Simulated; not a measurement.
Results of a calculation; reference values are marked as such.
All-electron atom: Rg in [Rn] 5f14 6d8 7s1 6f2 (a chosen configuration; the ground configuration is not known).

Level of theory: scalar-relativistic Kohn-Sham, BLYP, spin-polarised, spherical densities, finite nucleus; open shells are filled with parallel spins first (spin-orbit coupling, left out, can overturn this in heavy ions); Fermi nuclear charge, rms radius 6.05 fm (estimated from 0.836 A^(1/3) + 0.57 fm) (a radial shooting solver on a logarithmic mesh with Libxc functionals).

Energy parts (hartree):
total: -45781.8127
kinetic: 60108.1848
electron-nucleus: -121523.4580
Hartree: 16305.3131
exchange-correlation: -671.8526

Orbitals (lengths in bohr, moments of r in powers of bohr; r(max) is where P^2 peaks; r(90%) holds 90 % of the orbital's charge):
orbital  occ.  eigenvalue (hartree)    r(max)      <r^4>       <r>  r(90%)
1s up       1             -6890.862  0.005403  6.595e-08  0.009982  0.0190
1s down     1             -6890.861  0.005403  6.595e-08  0.009982  0.0190
2s up       1             -1396.725   0.03492  8.078e-06   0.04190  0.0663
2s down     1             -1396.722   0.03492  8.077e-06   0.04190  0.0663
2p up       3             -1056.615   0.03224  9.640e-06   0.04205  0.0692
2p down     3             -1056.612   0.03224  9.640e-06   0.04205  0.0692
3s up       1             -373.5566    0.1010  0.0002873    0.1093   0.161
3s down     1             -373.5551    0.1010  0.0002873    0.1093   0.161
3p up       3             -282.6965    0.1092  0.0004211    0.1187   0.178
3p down     3             -282.6950    0.1092  0.0004211    0.1187   0.178
3d up       5             -226.3864   0.09049  0.0003393    0.1095   0.169
3d down     5             -226.3841   0.09049  0.0003393    0.1095   0.169
4s up       1             -106.2988    0.2238   0.005375    0.2332   0.333
4s down     1             -106.2959    0.2238   0.005375    0.2332   0.333
4p up       3             -76.88949    0.2499   0.008658    0.2612   0.376
4p down     3             -76.88683    0.2499   0.008657    0.2612   0.376
4d up       5             -55.46175    0.2526    0.01054    0.2698   0.397
4d down     5             -55.45864    0.2526    0.01054    0.2698   0.397
4f up       7             -35.41080    0.2131   0.009658    0.2564   0.390
4f down     7             -35.40781    0.2131   0.009657    0.2564   0.390
5s up       1             -27.54010    0.4467    0.07844    0.4613   0.648
5s down     1             -27.53376    0.4467    0.07845    0.4613   0.648
5p up       3             -17.78213    0.5108     0.1429    0.5331   0.754
5p down     3             -17.77629    0.5108     0.1428    0.5331   0.754
5d up       5             -10.02394    0.5624     0.2480    0.6027   0.868
5d down     5             -10.01783    0.5624     0.2476    0.6026   0.868
5f up       7              -2.92525    0.6258     0.6536    0.7300    1.10
5f down     7              -2.91465    0.6256     0.6442    0.7284    1.10
6s up       1              -5.23738    0.8909      1.421    0.9504    1.34
6s down     1              -5.21616    0.8901      1.406    0.9483    1.33
6p up       3              -2.66938     1.084      3.678     1.192    1.70
6p down     3              -2.63024     1.081      3.618     1.187    1.69
6d up       5              -0.78724     1.418      17.82     1.698    2.53
6d down     3              -0.73135     1.410      18.52     1.702    2.55
6f up       2              -0.01819     8.782      23370     10.16    15.3
7s up       1              -0.77342     2.040      49.74     2.287    3.27
7s down     0              -0.72091     2.050      54.19     2.325    3.35
7p up       0              -0.33925     2.795      202.8     3.202    4.63
7p down     0              -0.31342     2.880      229.0     3.315    4.81
7d up       0              -0.07955     5.856       3733     6.522    9.75

The highest occupied level is 6f up at -0.495 eV. The configuration is held as typed, so some empty levels lie below it. The density falls to 0.001 e/bohr^3 at r = 3.97 bohr. Spin moment in Bohr magnetons: 5.

The calculation behind this took 0.52 s on one thread (processor not recorded).
